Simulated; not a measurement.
Reactions of `O=C([SiH3])S[SiH3]`.

Gas-phase electronic energies from the program, PBE0-D4/def2-TZVP geometries. CCSD(T)/CBS is the MP2 limit (def2-TZVPP, def2-QZVPP) plus CCSD(T) − MP2 in def2-TZVPP, frozen cores. This one scheme is used for every species. DFT in def2-TZVPP. One conformer a species, not always the lowest.

```
                                                                                reaction  B2PLYP (kcal/mol)  ωB97X-V (kcal/mol)  CCSD(T)/CBS(def2) (kcal/mol)
`O=C([SiH3])S[SiH3]` + `[NH2][Al]([NH2])[F]` → `[NH2][Al]([F])[NH][SiH3]` + `O=CS[SiH3]`              -16.4               -16.6                         -16.1
      `O=C([SiH3])S[SiH3]` + `C[SiH2][SiH2]F` → `C[SiH2][SiH](F)[SiH3]` + `O=C([SiH3])S`               14.7                13.9                          15.0
                             `O=C([SiH3])S[SiH3]` + `OCO` → `O=C([SiH3])OCO` + `[SiH3]S`               -7.5                -9.4                          -6.6
                           `O=C([SiH3])S[SiH3]` + `C#CO` → `C#CO[SiH3]` + `O=C([SiH3])S`               -8.5                -7.0                          -6.7
                                          `O=C([SiH3])S[SiH3]` → `O=CS[SiH3]` + `[SiH2]`               52.6                55.6                          54.0
                           `O=C([SiH3])S[SiH3]` + `CBCC` → `CCB(C)[SiH3]` + `O=CS[SiH3]`                3.1                 1.8                           2.4
                                        `O=C([SiH3])S[SiH3]` → `O=C([SiH3])S` + `[SiH2]`               69.3                72.9                          71.2
                                   `O=C([SiH3])S[SiH3]` + H₂O → `O[SiH3]` + `O=CS[SiH3]`              -24.2               -23.5                         -21.9
                                            `O=C([SiH3])S[SiH3]` → `OC1([SiH3])[SiH2]S1`               16.3                13.7                          12.1
                                              `O=C([SiH3])S[SiH3]` → `[SiH3]OC1[SiH2]S1`               -3.9                -6.1                          -6.8
```

Largest T1 diagnostic: 0.017, for `O=C([SiH3])S`.

Wall-clock times of runs on species here (3 to 16 atoms): PBE0-D4/def2-TZVPP single point (19 runs), 0.2 to 7.5 s each on 2 to 4 threads, plus one NVIDIA H100 GPU for one of the runs; wB97X-V/def2-TZVPP single point (19 runs), 0.5 to 18 s each on 2 to 4 threads, plus one NVIDIA H100 GPU for one of the runs; PBE0-D4/def2-TZVP relaxation (19 runs), 0.8 s to 2.1 min each on 2 to 4 threads, plus one NVIDIA H100 GPU for one of the runs; PBE0-D4/def2-TZVP vibrational analysis (12 runs), 0.8 s to 3.7 min each on 2 to 4 threads. They ran on various AMD EPYC, Arm Neoverse and Intel Xeon processors (where recorded). Some hosts and some GPUs were shared, and the program was a development build.
